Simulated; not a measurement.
Species: the flerovium anion Fl-. Configuration: [Rn] 5f14 6d10 7s2 7p3. All-electron calculation, scalar-relativistic Kohn-Sham, PBEsol, spin-unpolarised, spherical densities, point nucleus; hard spherical wall at 2.5 bohr. Program: a radial shooting solver on a logarithmic mesh with Libxc functionals.

Normalised radial functions P(r) = r R(r), r in bohr:

r              7s
0.001146   0.1008
0.001504   0.1095
0.00199    0.1164
0.002612   0.1191
0.003428   0.1156
0.004536   0.1024
0.005954   0.0772
0.007815   0.0374
0.01034   -0.0185
0.01357   -0.0815
0.01782   -0.1385
0.02357   -0.1654
0.03094   -0.1315
0.04061   -0.0246
0.05373    0.1296
0.07053    0.2268
0.09258    0.1575
0.1225    -0.0944
0.1608    -0.3013
0.211     -0.1844
0.277      0.2199
0.3665     0.4176
0.4811     0.0268
0.6315    -0.5323
0.8355    -0.5077
1.097      0.1964
1.439      0.9292
1.905      0.9703
2.5        0.0000

7s: eigenvalue 42.952 eV, 6 radial nodes at r = 0.00949, 0.0426, 0.112, 0.241, 0.487, 1.03 bohr, <r> = 1.57 bohr, 90 % of the charge inside 2.06 bohr.

Time and hardware: the run behind this took 0.27 s of wall time on one thread (processor not recorded).
